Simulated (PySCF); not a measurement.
PySCF input (CCSD(T)/cc-pVDZ):

```python
from pyscf import gto, scf, mp, cc as ccmod

mol = gto.M(
    atom='''
    C    -0.00000000   -0.00000000   -1.36999048
    C    -0.00000000   -0.00000000   -0.00255813
    N     0.00000000    0.00000000    1.17647024
    ''',
    basis='cc-pvdz',
    charge=0,
    spin=1,
    symmetry='C2v',
    verbose=4,
)

mf = scf.UHF(mol)
mf.conv_tol = 1e-10
mf.max_cycle = 100
mf.kernel()
mp2 = mp.MP2(mf, frozen=3).run()
cc = ccmod.CCSD(mf, frozen=3)
cc.max_cycle = 100
cc.kernel()
et = cc.ccsd_t()
print(f'E(CCSD(T)) = {cc.e_tot + et:.9f}')
```

From its output:

```
  HOMO = -0.448881723261  LUMO = -0.0246954421663  gap/eV = 11.54270
cycle= 97 E= -130.025409528323  delta_E= -2.78e-05  |g|= 0.00979  |ddm|= 0.00206
alpha HOMO (B1) = -0.446425424249017  LUMO (B2) = -0.0203305038631312
beta  HOMO (A1) = -0.495421101010545  LUMO (B2) = -0.00481281118938315
  HOMO = -0.446425424249  LUMO = -0.0203305038631  gap/eV = 11.59463
cycle= 98 E= -130.023890687633  delta_E= 0.00152  |g|= 0.0103  |ddm|= 0.121
alpha HOMO (B1) = -0.447287619647464  LUMO (B2) = -0.0211641708084658
beta  HOMO (A1) = -0.495938348307886  LUMO (B2) = -0.00489343111980012
  HOMO = -0.447287619647  LUMO = -0.0211641708085  gap/eV = 11.59541
cycle= 99 E= -130.024200345585  delta_E= -0.00031  |g|= 0.0104  |ddm|= 0.0275
alpha HOMO (B1) = -0.44787704077251  LUMO (B2) = -0.0192411915227366
beta  HOMO (A1) = -0.496431342528473  LUMO (B2) = -0.00421942844522005
  HOMO = -0.447877040773  LUMO = -0.0192411915227  gap/eV = 11.66378
cycle= 100 E= -130.024093279877  delta_E= 0.000107  |g|= 0.012  |ddm|= 0.00767
SCF not converged.
SCF energy = -130.024093279877 after 100 cycles  <S^2> = 0.87338778  2S+1 = 2.1197998

******** <class 'pyscf.mp.ump2.UMP2'> ********
nocc = (np.int64(7), np.int64(6)), nmo = (39, 39)
frozen orbitals 3
Init E(MP2) = -0.339843077972801
cycle = 1  E_corr(MP2) = -0.340141399293451  dE = -0.000298321321  norm(t2) = 0.00195117
```

Convergence was not reached.

The determinant is spin-contaminated: <S^2> is 0.87 against 0.75 for a pure state.
